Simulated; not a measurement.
[closo-1-(OMe)B7H6]2- (CH₉B₇O²⁻). Total charge -2; singlet. Geometry PBE-D4/def2-SVPD, basis def2-TZVPD.

| atom | x (Å) | y (Å) | z (Å) |
| --- | --- | --- | --- |
| B1 | -0.5087 | 1.2881 | 0.1617 |
| B2 | -0.5074 | 0.3637 | -1.2350 |
| B3 | 0.1927 | -0.4043 | 0.2783 |
| B4 | 1.9061 | 0.0954 | -0.0515 |
| B5 | 0.9877 | -0.3661 | -1.3718 |
| B6 | 0.9616 | 1.4031 | -0.9174 |
| B7 | 0.9854 | 1.1290 | 0.8889 |
| H8 | -1.4494 | 1.9711 | 0.5674 |
| H9 | -1.4470 | 0.2564 | -2.0235 |
| O10 | -0.3018 | -1.5583 | 1.0408 |
| C11 | -1.6848 | -1.6815 | 1.0838 |
| H12 | -2.1812 | -0.7912 | 1.5525 |
| H13 | -1.9594 | -2.5879 | 1.6804 |
| H14 | -2.1388 | -1.7842 | 0.0630 |
| H15 | 3.0639 | -0.2510 | 0.1790 |
| H16 | 1.3511 | -1.1175 | -2.2761 |
| H17 | 1.3823 | 2.3679 | -1.5549 |
| H18 | 1.3476 | 1.6675 | 1.9344 |

```csv
run,HOMO (eV),LUMO (eV)
A,3.08,5.49
B,3.39,5.47
C,3.27,6.12
D,0.29,6.36
E,2.39,5.94
F,0.24,6.96
```

A multiply charged anion in the gas phase is held together partly by the finite basis.

Task: The runs used B97M-V, PBE, PBE0, r2SCAN, ωB97M-V, ωB97X-V. Estimate which is which.

Result: A B97M-V (0 % exact exchange); B PBE (0 % exact exchange); C r2SCAN (0 % exact exchange); D ωB97M-V (range-separated); E PBE0 (25 % exact exchange); F ωB97X-V (range-separated). Exact exchange lowers occupied and raises empty levels; among semilocal functionals meta-GGAs tend to open the gap a little, and such runs are hard to tell apart. The gap grows from 2.08 eV (PBE) to 6.72 eV (ωB97X-V). At B97M-V/def2-TZVPD, PBE-D4/def2-TZVPD, r2SCAN-D4/def2-TZVPD, ωB97M-V/def2-TZVPD and others the highest occupied level of the charge -2 singlet lies above zero (up to 3.39 eV). The electron is either unbound and held by the finite basis, or the level is raised by self-interaction error.

Timing: 6 timed runs behind this (inputs of 18 atoms) took 11 to 49 s of wall time each (median 24 s), on 4 threads of Intel Xeon Platinum 8259CL. For example: PBE-D4/def2-TZVPD single point, 11 s; r2SCAN-D4/def2-TZVPD single point, 15 s; B97M-V/def2-TZVPD single point, 30 s; wB97M-V/def2-TZVPD single point, 46 s; wB97X-V/def2-TZVPD single point, 49 s. Launch command: `dft run in.yaml --threads 4 --pin off --events-out ev --progress --plain --max-ram 8704MiB`. This isn't a like-for-like benchmark. The hosts were shared, and the program was a development build.
